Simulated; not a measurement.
Species: No3+. Configuration: [Rn] 5f12 7p1 (not the ground configuration). All-electron calculation, scalar-relativistic Kohn-Sham, PBE, spin-unpolarised, spherical densities, point nucleus. Program: a radial shooting solver on a logarithmic mesh with Libxc functionals. Some entries of the table are withheld. Estimate them.

orbital,occ.,eigenvalue (Ry),r(max) (bohr)
1s,2,(1),(2)
2s,2,-2157.715,0.04071
2p,6,-1712.191,0.03613
3s,2,-564.0828,(3)
3p,6,(4),0.1221
3d,10,-356.4449,0.1004
4s,2,-154.0427,0.2580
4p,6,-114.8866,0.2815
4d,10,-81.73116,0.2840
4f,14,-48.63936,0.2421
5s,2,-37.95707,0.5226
5p,6,(5),0.5882
5d,10,(6),0.6536
6s,2,-7.53535,1.084
6p,6,-4.50773,1.315
5f,12,-3.35160,0.7752
7p,1,-1.46861,3.256

Answer. 
(1) 1s eigenvalue (Ry): -11062.80
(2) 1s r(max) (bohr): 0.006595
(3) 3s r(max) (bohr): 0.1163
(4) 3p eigenvalue (Ry): -443.4307
(5) 5p eigenvalue (Ry): -25.33373
(6) 5d eigenvalue (Ry): -13.84665

Run time: the run behind this took 0.11 s (wall time) on one thread (processor not recorded).
